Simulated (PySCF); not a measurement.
**`C=N[SiH2]CC[SiH2]N`, C₃H₁₂N₂Si₂**

Geometry (Å), atoms numbered from 1 in this order:
```xyz
19

C    -3.2108    1.7207   -0.0650
N    -2.3354    0.9949   -0.5751
Si   -2.0693   -0.7062   -0.6610
C    -0.4025   -0.9820    0.2129
C     0.7358   -0.1730   -0.4033
Si    2.3844   -0.4580    0.4907
N     3.5704    0.4542   -0.3676
H    -4.0911    1.3567    0.4743
H    -3.1228    2.8023   -0.1480
H    -3.0927   -1.5772   -0.0601
H    -1.9786   -0.9385   -2.1026
H    -0.4896   -0.7331    1.2726
H    -0.1546   -2.0438    0.1690
H     0.8365   -0.4425   -1.4555
H     0.4672    0.8844   -0.3842
H     2.8350   -1.8498    0.3995
H     2.2271   -0.1023    1.9147
H     3.3526    1.3991   -0.6408
H     4.5284    0.4033   -0.0628
```

Computed, not measured: PySCF, GIAO BHandHLYP/6-31++G** magnetisability, rotational g tensor and spin-rotation constants, non-relativistic, gas phase. Geometry: GFN2-xTB.

(1) How diamagnetic is it, and how anisotropic?

(2) Split it along the inertial axes a, b, c into diamagnetic and paramagnetic parts about the centre of mass, with the quadrupole moment.

(3) And the rotational g tensor?

## Answers

(1) Isotropic -1293 × 10⁻³⁰ J/T², or -77.9 × 10⁻⁶ cm³/mol; principal values -1392, -1346, -1142 × 10⁻³⁰ J/T², anisotropy 230 × 10⁻³⁰ J/T² (root of half the summed squared differences of the principal values). The susceptibility is in cgs units.

(2) 
| axis | χ (10⁻⁶ cm³/mol) | diamagnetic (10⁻⁶ cm³/mol) | paramagnetic (10⁻⁶ cm³/mol) | summed x² of all electrons (Å²) | quadrupole Θ (D Å) |
| --- | --- | --- | --- | --- | --- |
| a | -76.3 | -463.1 | 386.8 | 437.4 | +7.77 |
| b | -77.1 | -2003.7 | 1926.6 | 74.3 | +0.83 |
| c | -80.3 | -2171.2 | 2090.8 | 34.8 | -8.60 |

Anisotropies 2χaa − χbb − χcc = +4.8 and 2χbb − χaa − χcc = +2.4 × 10⁻⁶ cm³/mol. Θ is traceless in Buckingham's convention.

(3) 
| axis | rotational constant (GHz) | g | nuclear part | electronic part |
| --- | --- | --- | --- | --- |
| a | 3.8531 | -0.0571 | 0.6431 | -0.7002 |
| b | 0.6343 | -0.0079 | 0.5662 | -0.5741 |
| c | 0.5826 | -0.0049 | 0.5674 | -0.5722 |

Asymmetric top; isotopes 12C, 1H, 14N, 28Si; no vibrational averaging.

Timing: the PySCF run behind this (19 atoms in its input) took 30 s of wall time on one thread of Intel Xeon 6975P-C, with a peak memory of 0.87 GiB. The host was shared, so the time is rough.
